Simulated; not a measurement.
Values are calculated unless marked as measured or tabulated.
Se+, 33 electrons, occupied as [Ar] 3d10 4s2 4p1 4d2 (not the ground configuration).

Level of theory: scalar-relativistic Kohn-Sham, exchange-only B88, spin-polarised, spherical densities, finite nucleus; open shells are filled with parallel spins first; Fermi nuclear charge, rms radius 4.14 fm (a radial shooting solver on a logarithmic mesh with Libxc functionals).

Energy parts (hartree):
total: -2427.48914
kinetic: 2478.55215
electron-nucleus: -5833.77726
Hartree: 1013.83416
exchange: -86.09820

Orbitals (lengths in bohr, moments of r in powers of bohr; r(max) is where P^2 peaks):
orbital  occ.  eigenvalue (hartree)   r(max)   <1/r>      <r>     <r^2>
1s up       1             -460.3276  0.02880   34.56  0.04408  0.002616
1s down     1             -460.3254  0.02880   34.56  0.04408  0.002616
2s up       1             -59.71537   0.1645   7.632   0.1959   0.04528
2s down     1             -59.71215   0.1645   7.632   0.1959   0.04527
2p up       3             -52.61432   0.1317   7.476   0.1711   0.03584
2p down     3             -52.61068   0.1317   7.476   0.1711   0.03584
3s up       1              -8.47365   0.5021   2.489   0.5741    0.3796
3s down     1              -8.46855   0.5022   2.488   0.5740    0.3794
3p up       3              -6.25312   0.5001   2.336   0.5895    0.4078
3p down     3              -6.24739   0.5001   2.337   0.5892    0.4072
3d up       5              -2.58513   0.4521   2.034   0.6292    0.4946
3d down     5              -2.57653   0.4521   2.038   0.6268    0.4895
4s up       1              -1.19431    1.471  0.7809    1.695     3.268
4s down     1              -1.11052    1.447  0.7991    1.664     3.150
4p up       1              -0.74908    1.694  0.6521    2.005     4.623
4p down     0              -0.64994    1.656  0.6698    1.966     4.455
5s up       0              -0.27143    3.969  0.2965    4.387     21.67
4d up       2              -0.22916    2.740  0.3762    3.431     13.88
5p up       0              -0.17797    4.897  0.2395    5.445     33.53

The highest occupied level is 4d up at -6.236 eV. The configuration is held as typed, so some empty levels lie below it. Summed over all electrons, <r^2> = 47.23 bohr^2, which gives a Langevin (diamagnetic) susceptibility term of -37.4 x 10^-6 cm^3/mol. The electron density at the nucleus is 4.031e+04 e/bohr^3 (large components only).

Cost: the calculation behind this took 0.31 s of wall time on one thread (processor not recorded).
